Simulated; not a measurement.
Geometry optimisation, DFT LDA, scalar-relativistic, plane waves, PAW.

Input:

```yaml
crystal:
  lattice:
    - [8.591347, 0.0, 0.0]
    - [0.0, 8.591347, 0.0]
    - [0.0, 0.0, 15.05]
  atoms:
    - { symbol: Al, position: [0.0, 0.0, 0.0664452] }
    - { symbol: Al, position: [0.3333333, 0.0, 0.0664452] }
    - { symbol: Al, position: [0.6666667, 0.0, 0.0664452] }
    - { symbol: Al, position: [0.0, 0.3333333, 0.0664452] }
    - { symbol: Al, position: [0.3333333, 0.3333333, 0.0664452] }
    - { symbol: Al, position: [0.6666667, 0.3333333, 0.0664452] }
    - { symbol: Al, position: [0.0, 0.6666667, 0.0664452] }
    - { symbol: Al, position: [0.3333333, 0.6666667, 0.0664452] }
    - { symbol: Al, position: [0.6666667, 0.6666667, 0.0664452] }
    - { symbol: Al, position: [0.1666667, 0.1666667, 0.2009967] }
    - { symbol: Al, position: [0.5, 0.1666667, 0.2009967] }
    - { symbol: Al, position: [0.8333333, 0.1666667, 0.2009967] }
    - { symbol: Al, position: [0.1666667, 0.5, 0.2009967] }
    - { symbol: Al, position: [0.5, 0.5, 0.2009967] }
    - { symbol: Al, position: [0.8333333, 0.5, 0.2009967] }
    - { symbol: Al, position: [0.1666667, 0.8333333, 0.2009967] }
    - { symbol: Al, position: [0.5, 0.8333333, 0.2009967] }
    - { symbol: Al, position: [0.8333333, 0.8333333, 0.2009967] }
    - { symbol: Al, position: [0.0, 0.0, 0.3355482] }
    - { symbol: Al, position: [0.3333333, 0.0, 0.3355482] }
    - { symbol: Al, position: [0.6666667, 0.0, 0.3355482] }
    - { symbol: Al, position: [0.0, 0.3333333, 0.3355482] }
    - { symbol: Al, position: [0.3333333, 0.3333333, 0.3355482] }
    - { symbol: Al, position: [0.6666667, 0.3333333, 0.3355482] }
    - { symbol: Al, position: [0.0, 0.6666667, 0.3355482] }
    - { symbol: Al, position: [0.3333333, 0.6666667, 0.3355482] }
    - { symbol: Al, position: [0.6666667, 0.6666667, 0.3355482] }
    - { symbol: H, position: [0.7802756, 0.5476935, 0.3787375] }
basis:
  ecutwfc: 420.0
kpoints:
  mp_grid: { grid: [2, 2, 1] }
hamiltonian:
  xc: lda
scf:
  occupations: { method: fermi_dirac, width: 0.15 }
  lower_state_search: "off"
relax:
  f_tol: 0.08
  max_steps: 25
  adjacent_minimum: "off"
  constraints: [{ sites: [0, 1, 2, 3, 4, 5, 6, 7, 8] }]
```

Command:

```bash
$ dft run input.yaml --threads 1 --pin off --max-ram 3072MiB --backend cpu --events-out ev --progress --plain --runs-dir out
```

Q: Where does it end, and by what steps?

A: The forces met the threshold. The force dipped under the threshold on the way, but the program's further checks kept it going. Limits of this set-up: coarse k mesh, thin slab, slab without dipole correction. After 8 steps the energy has fallen by 0.430 eV; H28 moved furthest, 1.13 Å. Joined: Al24–H28 (2.18 → 1.78 Å).

```csv
step,energy less start (eV),largest force component (eV/Å),accepted
0,0.0000,1.194,yes
1,-0.1861,0.349,yes
2,-0.2218,0.165,yes
3,-0.2703,0.260,yes
4,-0.3383,0.212,yes
5,-0.3892,0.144,yes
6,-0.4250,0.049,yes
7,-0.4250,0.049,yes
8,-0.4302,0.016,yes
```

```xyz
28
Lattice="8.5913 0.0000 0.0000 0.0000 8.5913 0.0000 0.0000 0.0000 15.0500" Properties=species:S:1:pos:R:3
Al 0.000 0.000 1.000
Al 2.864 0.000 1.000
Al 5.728 0.000 1.000
Al 0.000 2.864 1.000
Al 2.864 2.864 1.000
Al 5.728 2.864 1.000
Al 0.000 5.728 1.000
Al 2.864 5.728 1.000
Al 5.728 5.728 1.000
Al 1.435 1.430 2.991
Al 4.301 1.411 2.980
Al 7.156 1.413 2.983
Al 1.436 4.296 3.007
Al 4.320 4.295 3.012
Al 7.143 4.296 3.008
Al 1.433 7.163 2.991
Al 4.302 7.181 2.982
Al 7.157 7.181 2.981
Al -0.012 0.002 4.990
Al 2.877 0.001 4.989
Al 5.728 0.000 4.997
Al 0.010 2.840 4.981
Al 2.864 2.840 4.981
Al 5.729 2.855 5.007
Al 0.012 5.753 4.980
Al 2.867 5.755 4.982
Al 5.735 5.734 5.003
H 5.718 4.292 6.054
```

Run time: 100 s on 1 thread of Intel(R) Xeon(R) Platinum 8488C (Sapphire Rapids) (shared host), peak memory 0.96 GiB.
